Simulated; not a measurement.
All-electron atom: Kr+ in [Ar] 3d10 4s2 4p5 (the NIST ground configuration).

Calculated with a radial shooting solver on a logarithmic mesh with Libxc functionals: Dirac Kohn-Sham, PBEsol, spin-unpolarised, spherical densities, finite nucleus; open shells are shared between the two j in proportion to 2j + 1; Fermi nuclear charge, rms radius 4.1884 fm.

Energy parts (hartree):
part                       energy
total                 -2788.14392
kinetic                2862.94567
electron-nucleus      -6724.12289
Hartree                1167.45105
exchange-correlation    -94.41775

Orbitals (lengths in bohr, moments of r in powers of bohr; <r^-3> diverges for s and p1/2; r(90%) holds 90 % of the orbital's charge):
orbital     occ.  eigenvalue (hartree)  r(90%)   <1/r>  <r^-3>     <r^2>
1s1/2          2             -520.1798  0.0742   36.75       -  0.002320
2s1/2          2             -68.87435   0.284   8.223       -   0.03970
2p1/2          2             -62.29911   0.258   8.194       -   0.03041
2p3/2          4             -60.32310   0.263   7.909    1427   0.03185
3s1/2          2             -10.11704   0.789   2.712       -    0.3237
3p1/2          2              -7.79585   0.814   2.598       -    0.3335
3p3/2          4              -7.50488   0.830   2.530   212.1    0.3466
3d3/2          4              -3.45560   0.907   2.283   27.62    0.3774
3d5/2          6              -3.40769   0.913   2.265   26.66    0.3827
4s1/2          2              -1.24835    2.27  0.8695       -     2.696
4p1/2    1.66667              -0.73617    2.73  0.7341       -     3.758
4p3/2    3.33333              -0.70960    2.78  0.7173   19.41     3.914

The highest occupied level is 4p3/2 at -19.309 eV. The electron density at the nucleus is 4.933e+04 e/bohr^3. Summed over all electrons, <r^2> = 31.48 bohr^2, which gives a Langevin (diamagnetic) susceptibility term of -24.9 x 10^-6 cm^3/mol. For comparison, the ionisation energy in NIST's Atomic Spectra Database is 24.360 eV (measured). In exact Kohn-Sham theory the highest level is minus the ionisation energy, but local and semilocal functionals leave it too shallow, through self-interaction and a potential that decays too fast; potentials with the right tail come closer.

Beside tabulated values, note that spin-unpolarised runs miss the spin-polarisation part of the exchange energy of open shells.

Timing: the calculation behind this needed 0.1 s of wall time on one thread (processor not recorded).
